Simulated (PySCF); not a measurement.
PySCF job for C3H4F2Si, SMILES C#CC(F)(F)[SiH3], PBE/def2-TZVP. Geometry optimised at PBE0-D3(BJ)/def2-SVP. This is a generated structure with no PubChem entry under its InChIKey; it may be hypothetical.

```python
import numpy as np
from pyscf import gto, scf, dft, lo
from pyscf.data import radii
from pyscf.prop.polarizability import rks as pol

mol = gto.M(
    atom='''
    C     0.93911802    2.37562697    0.00000000
    C     0.28940035    1.35517650   -0.00000000
    C    -0.39424342    0.06315280   -0.00000000
    F    -1.19950927   -0.03649795   -1.09630051
    F    -1.19950927   -0.03649794    1.09630051
    Si    0.83670137   -1.43121679    0.00000000
    H     1.50057862    3.29263776    0.00000000
    H     1.67616989   -1.34334317   -1.22685848
    H     0.01877949   -2.67569096    0.00000001
    H     1.67616989   -1.34334317    1.22685849
    ''',
    basis='def2-TZVP',
    charge=0,
    spin=0,
    symmetry=True,
    max_memory=1600,
    verbose=4,
)
mf = dft.RKS(mol, xc='pbe').density_fit(auxbasis='def2-universal-jkfit')
mf.grids.level = 3
mf.conv_tol = 1e-10
mf.max_cycle = 100
mf.kernel()
mf.analyze()

# [left out here: the lines that compute and print the populations, bond orders and multipoles]
```

Program output:

```
PySCF version 2.14.0

[INPUT] verbose = 4
[INPUT] num. atoms = 10
[INPUT] num. electrons = 54
[INPUT] charge = 0
[INPUT] spin (= nelec alpha-beta = 2S) = 0
[INPUT] symmetry True subgroup None
[INPUT] Mole.unit = angstrom
[INPUT] Symbol           X                Y                Z      unit          X                Y                Z       unit  Magmom
[INPUT]  1 C      0.939118020000   2.375626970000   0.000000000000 AA    1.774675856444   4.489284347430   0.000000000000 Bohr   0.0
[INPUT]  2 C      0.289400350000   1.355176500000   0.000000000000 AA    0.546887401853   2.560912435447   0.000000000000 Bohr   0.0
[INPUT]  3 C     -0.394243420000   0.063152800000   0.000000000000 AA   -0.745012090212   0.119341495999   0.000000000000 Bohr   0.0
[INPUT]  4 F     -1.199509270000  -0.036497950000  -1.096300510000 AA   -2.266744004177  -0.068971129608  -2.071707714121 Bohr   0.0
[INPUT]  5 F     -1.199509270000  -0.036497940000   1.096300510000 AA   -2.266744004177  -0.068971110711   2.071707714121 Bohr   0.0
[INPUT]  6 Si     0.836701370000  -1.431216790000   0.000000000000 AA    1.581136437348  -2.704607757979   0.000000000000 Bohr   0.0
[INPUT]  7 H      1.500578620000   3.292637760000   0.000000000000 AA    2.835682620178   6.222183593801   0.000000000000 Bohr   0.0
[INPUT]  8 H      1.676169890000  -1.343343170000  -1.226858480000 AA    3.167502030342  -2.538550682605  -2.318426520800 Bohr   0.0
[INPUT]  9 H      0.018779490000  -2.675690960000   0.000000010000 AA    0.035488092859  -5.056323108375   0.000000018897 Bohr   0.0
[INPUT] 10 H      1.676169890000  -1.343343170000   1.226858490000 AA    3.167502030342  -2.538550682605   2.318426539697 Bohr   0.0

nuclear repulsion = 280.158355870386
point group symmetry = Cs
symmetry origin: [-3.14954352e-09  3.49949353e-10  6.99898567e-10]
symmetry axis x: [1.00000000e+00 1.20558826e-09 6.60706596e-10]
symmetry axis y: [ 1.20558826e-09 -1.00000000e+00 -8.28613953e-10]
[...]
MO #190 (A" #71), energy= 6.73298033604123 occ= 0
MO #191 (A' #120), energy= 6.74163032806894 occ= 0
MO #192 (A" #72), energy= 6.75040793857026 occ= 0
MO #193 (A' #121), energy= 6.82009809891713 occ= 0
MO #194 (A' #122), energy= 6.88881838044341 occ= 0
MO #195 (A' #123), energy= 6.93950608047108 occ= 0
MO #196 (A' #124), energy= 7.07272457271223 occ= 0
MO #197 (A" #73), energy= 7.0848003487801 occ= 0
MO #198 (A" #74), energy= 7.17498704418878 occ= 0
MO #199 (A' #125), energy= 7.20718440423304 occ= 0
MO #200 (A" #75), energy= 7.35066380340055 occ= 0
MO #201 (A" #76), energy= 8.12318637691281 occ= 0
MO #202 (A" #77), energy= 8.20145011822933 occ= 0
MO #203 (A' #126), energy= 8.24411819767888 occ= 0
MO #204 (A' #127), energy= 8.31257181873401 occ= 0
MO #205 (A" #78), energy= 8.54003682265224 occ= 0
MO #206 (A' #128), energy= 8.6238314706595 occ= 0
MO #207 (A" #79), energy= 8.70860443502914 occ= 0
MO #208 (A' #129), energy= 8.77356001335854 occ= 0
MO #209 (A' #130), energy= 8.8374395779005 occ= 0
MO #210 (A" #80), energy= 8.85502993337022 occ= 0
MO #211 (A' #131), energy= 10.8926275149428 occ= 0
MO #212 (A' #132), energy= 22.1849911160271 occ= 0
MO #213 (A' #133), energy= 22.2834355878328 occ= 0
MO #214 (A' #134), energy= 23.1662051221995 occ= 0
MO #215 (A' #135), energy= 56.7744580865064 occ= 0
MO #216 (A" #81), energy= 56.8059732826686 occ= 0
 ** Mulliken pop on meta-lowdin orthogonal AOs  **
 ** Mulliken pop  **
pop of  0 C 1s            1.99985
pop of  0 C 2s            1.01488
pop of  0 C 3s            0.00617
pop of  0 C 4s            0.00068
pop of  0 C 5s            0.00015
pop of  0 C 2px           1.04392
pop of  0 C 2py           1.10484
pop of  0 C 2pz           0.96936
pop of  0 C 3px           0.00211
pop of  0 C 3py           0.00444
pop of  0 C 3pz           0.00015
pop of  0 C 4px           0.00107
pop of  0 C 4py           0.00162
pop of  0 C 4pz           0.00048
pop of  0 C 3dxy          0.00201
pop of  0 C 3dyz          0.00018
pop of  0 C 3dz^2         0.00081
pop of  0 C 3dxz          0.00004
pop of  0 C 3dx2-y2       0.00061
pop of  0 C 4dxy          0.00010
pop of  0 C 4dyz          0.00019
pop of  0 C 4dz^2         0.00002
pop of  0 C 4dxz          0.00010
pop of  0 C 4dx2-y2       0.00026
pop of  0 C 4f-3          0.00033
pop of  0 C 4f-2          0.00018
pop of  0 C 4f-1          0.00090
pop of  0 C 4f+0          0.00014
pop of  0 C 4f+1          0.00036
pop of  0 C 4f+2          0.00006
pop of  0 C 4f+3          0.00205
pop of  1 C 1s            1.99984
pop of  1 C 2s            0.96343
pop of  1 C 3s            0.00627
pop of  1 C 4s            0.00069
pop of  1 C 5s            0.00019
pop of  1 C 2px           1.02124
pop of  1 C 2py           1.04266
pop of  1 C 2pz           1.00554
pop of  1 C 3px           0.00427
pop of  1 C 3py           0.00399
pop of  1 C 3pz           0.00242
pop of  1 C 4px           0.00095
pop of  1 C 4py           0.00110
pop of  1 C 4pz           0.00025
pop of  1 C 3dxy          0.00173
pop of  1 C 3dyz          0.00034
pop of  1 C 3dz^2         0.00112
pop of  1 C 3dxz          0.00063
pop of  1 C 3dx2-y2       0.00082
pop of  1 C 4dxy          0.00022
pop of  1 C 4dyz          0.00044
pop of  1 C 4dz^2         0.00010
pop of  1 C 4dxz          0.00017
pop of  1 C 4dx2-y2       0.00042
pop of  1 C 4f-3          0.00055
pop of  1 C 4f-2          0.00033
pop of  1 C 4f-1          0.00094
pop of  1 C 4f+0          0.00028
pop of  1 C 4f+1          0.00034
pop of  1 C 4f+2          0.00014
pop of  1 C 4f+3          0.00191
pop of  2 C 1s            1.99987
pop of  2 C 2s            0.96557
pop of  2 C 3s            0.00614
pop of  2 C 4s            0.00184
pop of  2 C 5s            0.00025
pop of  2 C 2px           0.86567
pop of  2 C 2py           1.11632
pop of  2 C 2pz           0.65968
pop of  2 C 3px           0.00804
pop of  2 C 3py           0.00517
pop of  2 C 3pz           0.00979
pop of  2 C 4px           0.00138
pop of  2 C 4py           0.00194
pop of  2 C 4pz           0.00066
pop of  2 C 3dxy          0.00503
pop of  2 C 3dyz          0.00428
pop of  2 C 3dz^2         0.00617
pop of  2 C 3dxz          0.00287
pop of  2 C 3dx2-y2       0.00215
pop of  2 C 4dxy          0.00042
pop of  2 C 4dyz          0.00016
pop of  2 C 4dz^2         0.00031
pop of  2 C 4dxz          0.00061
pop of  2 C 4dx2-y2       0.00035
pop of  2 C 4f-3          0.00013
pop of  2 C 4f-2          0.00024
pop of  2 C 4f-1          0.00011
pop of  2 C 4f+0          0.00036
pop of  2 C 4f+1          0.00086
pop of  2 C 4f+2          0.00011
pop of  2 C 4f+3          0.00061
pop of  3 F 1s            1.99995
pop of  3 F 2s            1.84775
pop of  3 F 3s            0.00457
pop of  3 F 4s            0.00053
pop of  3 F 5s            0.00004
pop of  3 F 2px           1.77263
pop of  3 F 2py           1.95044
pop of  3 F 2pz           1.67302
pop of  3 F 3px           0.00215
pop of  3 F 3py           0.00382
pop of  3 F 3pz           0.00214
pop of  3 F 4px           0.00012
pop of  3 F 4py           0.00012
pop of  3 F 4pz           0.00018
pop of  3 F 3dxy          0.00058
pop of  3 F 3dyz          0.00087
pop of  3 F 3dz^2         0.00182
pop of  3 F 3dxz          0.00283
pop of  3 F 3dx2-y2       0.00070
pop of  3 F 4dxy          0.00007
pop of  3 F 4dyz          0.00010
pop of  3 F 4dz^2         0.00021
pop of  3 F 4dxz          0.00033
pop of  3 F 4dx2-y2       0.00008
pop of  3 F 4f-3          0.00001
pop of  3 F 4f-2          0.00004
pop of  3 F 4f-1          0.00002
pop of  3 F 4f+0          0.00005
pop of  3 F 4f+1          0.00013
pop of  3 F 4f+2          0.00007
pop of  3 F 4f+3          0.00001
pop of  4 F 1s            1.99995
pop of  4 F 2s            1.84775
pop of  4 F 3s            0.00457
pop of  4 F 4s            0.00053
pop of  4 F 5s            0.00004
pop of  4 F 2px           1.77263
pop of  4 F 2py           1.95044
pop of  4 F 2pz           1.67302
pop of  4 F 3px           0.00215
pop of  4 F 3py           0.00382
pop of  4 F 3pz           0.00214
pop of  4 F 4px           0.00012
pop of  4 F 4py           0.00012
pop of  4 F 4pz           0.00018
pop of  4 F 3dxy          0.00058
pop of  4 F 3dyz          0.00087
pop of  4 F 3dz^2         0.00182
pop of  4 F 3dxz          0.00283
pop of  4 F 3dx2-y2       0.00070
pop of  4 F 4dxy          0.00007
pop of  4 F 4dyz          0.00010
pop of  4 F 4dz^2         0.00021
pop of  4 F 4dxz          0.00033
pop of  4 F 4dx2-y2       0.00008
pop of  4 F 4f-3          0.00001
pop of  4 F 4f-2          0.00004
pop of  4 F 4f-1          0.00002
pop of  4 F 4f+0          0.00005
pop of  4 F 4f+1          0.00013
pop of  4 F 4f+2          0.00007
pop of  4 F 4f+3          0.00001
pop of  5 Si 1s           1.99998
pop of  5 Si 2s           1.99955
pop of  5 Si 3s           1.11070
pop of  5 Si 4s           0.00440
pop of  5 Si 5s           0.00027
pop of  5 Si 2px          1.99978
pop of  5 Si 2py          1.99978
pop of  5 Si 2pz          1.99978
pop of  5 Si 3px          0.78762
pop of  5 Si 3py          0.74665
pop of  5 Si 3pz          0.86070
pop of  5 Si 4px          0.01076
pop of  5 Si 4py          0.00847
pop of  5 Si 4pz          0.01069
pop of  5 Si 5px          0.00066
pop of  5 Si 5py          0.00076
pop of  5 Si 5pz          0.00038
pop of  5 Si 6px          0.00007
pop of  5 Si 6py          0.00008
pop of  5 Si 6pz          0.00007
pop of  5 Si 3dxy         0.00674
pop of  5 Si 3dyz         0.00140
pop of  5 Si 3dz^2        0.00602
pop of  5 Si 3dxz         0.00747
pop of  5 Si 3dx2-y2      0.00218
pop of  5 Si 4dxy         0.00178
pop of  5 Si 4dyz         0.00037
pop of  5 Si 4dz^2        0.00140
pop of  5 Si 4dxz         0.00236
pop of  5 Si 4dx2-y2      0.00141
pop of  5 Si 4f-3         0.00017
pop of  5 Si 4f-2         0.00018
pop of  5 Si 4f-1         0.00012
pop of  5 Si 4f+0         0.00010
pop of  5 Si 4f+1         0.00138
pop of  5 Si 4f+2         0.00023
pop of  5 Si 4f+3         0.00075
pop of  6 H 1s            0.80472
pop of  6 H 2s            0.00712
pop of  6 H 3s            0.00420
pop of  6 H 2px           0.00041
pop of  6 H 2py           0.00084
pop of  6 H 2pz           0.00014
pop of  7 H 1s            1.05568
pop of  7 H 2s            0.00379
pop of  7 H 3s            0.00057
pop of  7 H 2px           0.00109
pop of  7 H 2py           0.00005
pop of  7 H 2pz           0.00242
pop of  8 H 1s            1.05282
pop of  8 H 2s            0.00415
pop of  8 H 3s            0.00050
pop of  8 H 2px           0.00114
pop of  8 H 2py           0.00231
pop of  8 H 2pz           0.00002
pop of  9 H 1s            1.05568
pop of  9 H 2s            0.00379
pop of  9 H 3s            0.00057
pop of  9 H 2px           0.00109
pop of  9 H 2py           0.00005
pop of  9 H 2pz           0.00242
 [note: PySCF takes these on meta-Lowdin orbitals]
 ** Mulliken atomic charges  **
charge of    0C =     -0.15807
charge of    1C =     -0.06330
charge of    2C =      0.33292
charge of    3F =     -0.26540
charge of    4F =     -0.26540
charge of    5Si =      0.42481
charge of    6H =      0.18257
charge of    7H =     -0.06360
charge of    8H =     -0.06094
charge of    9H =     -0.06360
Dipole moment(X, Y, Z, Debye):  1.98533,  0.32485,  0.00000
Mulliken charges [-0.0748 -0.0846  0.1848 -0.1466 -0.1466  0.1033  0.1742 -0.0046 -0.0007
 -0.0046] spin [0. 0. 0. 0. 0. 0. 0. 0. 0. 0.]
lowdin charges [-0.0499 -0.0926 -0.643   0.1947  0.1947  0.3214  0.135  -0.0199 -0.0202
 -0.0199] spin [0. 0. 0. 0. 0. 0. 0. 0. 0. 0.]
meta_lowdin charges [-0.1581 -0.0633  0.3329 -0.2654 -0.2654  0.4248  0.1826 -0.0636 -0.0609
 -0.0636] spin [0. 0. 0. 0. 0. 0. 0. 0. 0. 0.]
IAO charges [-0.1869 -0.059   0.3036 -0.2753 -0.2753  0.5585  0.2118 -0.0941 -0.0892
 -0.0941] spin [0. 0. 0. 0. 0. 0. 0. 0. 0. 0.]
bond order C1-C2: Mayer 2.711, Wiberg (Lowdin) 2.918
bond order C1-C3: Mayer 0.009, Wiberg (Lowdin) 0.286
bond order C2-C3: Mayer 1.078, Wiberg (Lowdin) 1.254
bond order C2-F4: Mayer -0.023, Wiberg (Lowdin) 0.132
bond order C3-F4: Mayer 1.138, Wiberg (Lowdin) 1.693
bond order C2-F5: Mayer -0.023, Wiberg (Lowdin) 0.132
bond order C3-F5: Mayer 1.138, Wiberg (Lowdin) 1.693
bond order C2-Si6: Mayer -0.010, Wiberg (Lowdin) 0.169
bond order C3-Si6: Mayer 0.986, Wiberg (Lowdin) 0.993
bond order F4-Si6: Mayer 0.033, Wiberg (Lowdin) 0.121
bond order F5-Si6: Mayer 0.033, Wiberg (Lowdin) 0.121
bond order C1-H7: Mayer 0.992, Wiberg (Lowdin) 0.913
bond order C2-H7: Mayer -0.024, Wiberg (Lowdin) 0.125
bond order Si6-H8: Mayer 0.938, Wiberg (Lowdin) 0.949
bond order Si6-H9: Mayer 0.940, Wiberg (Lowdin) 0.946
bond order Si6-H10: Mayer 0.938, Wiberg (Lowdin) 0.949
dipole / D [1.9853 0.3248 0.    ] traceless quadrupole (Buckingham) / D A [[-2.508   3.8232  0.    ]
 [ 3.8232  7.889  -0.    ]
 [ 0.     -0.     -5.3811]]
ESP charges [-0.416   0.0703  0.2544 -0.15   -0.15    0.0799  0.3181 -0.0055  0.0042
 -0.0055]
Isotropic polarizability 63.6974973791
Polarizability anisotropy 27.8663545239
 [note: in bohr^3; PySCF takes this from the diagonal elements only. The tensor has an xy element of 7.665 in these axes, so the full, rotation-invariant anisotropy is larger]
```

Self-consistency was reached.
